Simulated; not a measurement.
Reactions of `BS[CH2][GeH3]`.

Computed with an electronic-structure code on PBE0-D4/def2-TZVP structures; ΔE is electronic, products minus reactants. CBS: MP2 limit from def2 TZ/QZ plus the TZ coupled-cluster correction, frozen cores. This one scheme is used for every species. Functionals use def2-TZVPP. For Ge, Se outer-core shells are correlated without core-valence functions, which leaves a few kJ/mol of doubt a bond. Scalar relativity is left out up to krypton. One conformer a species, not always the lowest.

```tsv
reaction	PBE-D4 (eV)	CCSD(T)/CBS(def2) (eV)
`BS[CH2][GeH3]` + `CC(N)O` → `BNC(C)O` + `S[CH2][GeH3]`	-0.41	-0.46
`BS[CH2][GeH3]` + `[SiH3]S` → `BS[SiH3]` + `S[CH2][GeH3]`	0.19	0.16
`BS[CH2][GeH3]` + `O[SiH](O)O` → `O[SiH](O)[O][GeH3]` + `BSC`	-0.47	-0.51
`BS[CH2][GeH3]` + `N=CO` → `BN=CO` + `S[CH2][GeH3]`	-0.03	0.05
`BS[CH2][GeH3]` + `CCN[SiH3]` → `BN([SiH3])CC` + `S[CH2][GeH3]`	-0.31	-0.40
`BS[CH2][GeH3]` + CH₃NH₂ → `CN[CH2][GeH3]` + `BS`	0.29	0.29
`BS[CH2][GeH3]` + `O[SiH2]S[SiH3]` → `BO[SiH2]S[SiH3]` + `S[CH2][GeH3]`	-0.15	-0.27
`BS[CH2][GeH3]` + `O=C[SeH]` → `O=C[Se][GeH3]` + `BSC`	-0.87	-0.85
`BS[CH2][GeH3]` + `[NH2][GeH3]` → `[GeH3][NH][GeH3]` + `BSC`	-0.18	-0.22
```

Largest T1 diagnostic: 0.015, for `BN=CO`.

Wall times of runs on species here: CCSD(T)/def2-TZVPP single point (22 runs), 1.5 s to 24 min each. They ran on 2 to 4 threads of various AMD EPYC and Arm Neoverse processors (where recorded), plus one NVIDIA H100 GPU for one of the runs. Some shared hosts and GPUs; development build.
